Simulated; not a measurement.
Excited configurations of Ra: one electron is placed in a higher orbital outside [Rn] 7s1. The ground configuration is [Rn] 7s2. Method: scalar-relativistic Kohn-Sham, PBE, spin-polarised, spherical densities, point nucleus; open shells are filled with parallel spins first (spin-orbit coupling, left out, can overturn this in heavy ions); computed with a radial shooting solver on a logarithmic mesh with Libxc functionals. Excitation = E - E(ground); binding = E(ion) - E, where the ion is the core of charge +1; n* = 1/sqrt(2 binding) in atomic units, and the quantum defect is n - n*.

outer orbital  excitation (eV)  binding (eV)     n*  quantum defect  <r> (bohr)
5f                       4.219         1.074  3.559           1.441       14.13
6d                       1.562         3.731  1.910           4.090       4.413
7p                       1.966         3.327  2.022           4.978       6.341
7d                       3.817         1.476  3.036           3.964       12.31

The Delta-SCF ionisation energy is 5.294 eV (NIST Atomic Spectra Database: 5.278 eV, measured). Self-interaction in the functional shifts the binding energies and quantum defects, so they are the method's values and not measured ones.

Timing: 6 timed runs behind this took 0.38 to 0.91 s of wall time each (median 0.39 s), on one thread (processor not recorded).
